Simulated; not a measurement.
`C[SiH2]B(F)Cl` + `CNC(C)C` → `CC(C)NB(F)Cl` + `C[SiH2]C`  (formal exchange of groups at a B–Si bond)

Gas-phase electronic energies from the program, PBE0-D4/def2-TZVP geometries. CCSD(T)/CBS adds triple-zeta CCSD(T) − MP2 to the extrapolated MP2 energy (def2 sets, frozen cores). Functionals use def2-TZVPP. B3LYP here is the variant with VWN-RPA as its local correlation; programs differ in this. One conformer a species, not always the lowest.

| level | ΔE (kcal/mol) | difference from CCSD(T)/CBS |
| --- | --- | --- |
| PBE-D4 | -50.1 | 2.9 |
| r2SCAN-D4 | -53.5 | -0.5 |
| PBE0-D4 | -52.0 | 1.0 |
| B3LYP-D4 | -52.9 | 0.1 |
| ωB97X-V | -52.0 | 1.0 |
| ωB97M-V | -54.1 | -1.1 |
| B2PLYP | -53.7 | -0.7 |
| PBE | -50.1 | 2.9 |
| r2SCAN | -53.4 | -0.4 |
| PBE0 | -52.0 | 1.0 |
| B3LYP | -52.8 | 0.2 |
| HF/def2-TZVPP | -54.8 | -1.8 |
| MP2/def2-TZVPP | -55.2 | -2.2 |
| SCS-MP2/def2-TZVPP | -54.1 | -1.1 |
| CCSD/def2-TZVPP | -53.3 | -0.3 |
| CCSD(T)/def2-TZVPP | -52.8 | 0.2 |
| HF/def2-QZVPP | -54.8 | -1.8 |
| MP2/def2-QZVPP | -55.3 | -2.3 |
| SCS-MP2/def2-QZVPP | -54.3 | -1.3 |
| HF/CBS(def2) | -54.8 | -1.8 |
| MP2/CBS(def2) | -55.4 | -2.4 |
| CCSD/CBS(def2) | -53.4 | -0.4 |
| CCSD(T)/CBS | -53.0 | 0 |

Largest T1 diagnostic among the species: 0.013.

From PBE to PBE0 (25 % exact exchange), in def2-TZVPP and without D4, ΔE moves by −1.9 kcal/mol.

CCSD(T)/CBS has its own doubt, a few kJ/mol and more with outer-core shells, so smaller differences from it don't rank the levels.

Wall times of runs on species here (10 to 16 atoms): PBE0-D4/def2-TZVPP single point (4 runs), 2.3 to 3.4 s each on 2 to 4 threads, plus one NVIDIA H100 GPU for one of the runs; PBE0-D4/def2-TZVP vibrational analysis (2 runs), 87 s to 3.5 min each on 2 to 4 threads. They ran on AMD EPYC 7R13 or Arm Neoverse V1 (where recorded). Some hosts and some GPUs were shared, and the program was a development build.
